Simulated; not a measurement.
Species: Nb3+. Configuration: [Kr] 4d1 5s1 (not the ground configuration). All-electron calculation, non-relativistic Kohn-Sham, PBE, spin-polarised, spherical densities, point nucleus; open shells are filled with parallel spins first (spin-orbit coupling, left out, can overturn this in heavy ions); relativity is left out, which matters for an element this heavy. Program: a radial shooting solver on a logarithmic mesh with Libxc functionals.

Radial electron density D(r) = 4 pi r^2 rho(r):

```
   r/bohr * D(r) (the largest magnitude, 61.8, reaches the edge; | marks zero)
 0.001866 | *
 0.002468 |  *
 0.003266 |   *
 0.004322 |      *
 0.005764 |          *
 0.007626 |                *
  0.01009 |                       *
  0.01335 |                               *
  0.01767 |                                       *
  0.02356 |                                            *
  0.03117 |                                           *
  0.04125 |                                        *
  0.05458 |                                     *
  0.07221 |                                          *
  0.09631 |                                                    *
   0.1274 |                                                      *
   0.1686 |                                           *
   0.2231 |                                  *
   0.2976 |                                      *
   0.3937 |                                        *
   0.5209 |                          *
   0.6893 |            *
    0.912 |        *
    1.216 |       *
    1.609 |   *
    2.129 | *
    2.818 |*
    3.728 *
    4.972 *
    6.579 *
```

D(r) has 3 maxima, at r = 0.0268, 0.115, 0.358 bohr, and minima at 0.0529, 0.230 bohr, inside which lie 2.05, 11.11 electrons.

The calculation behind this needed 0.21 s of wall time on one thread (processor not recorded).
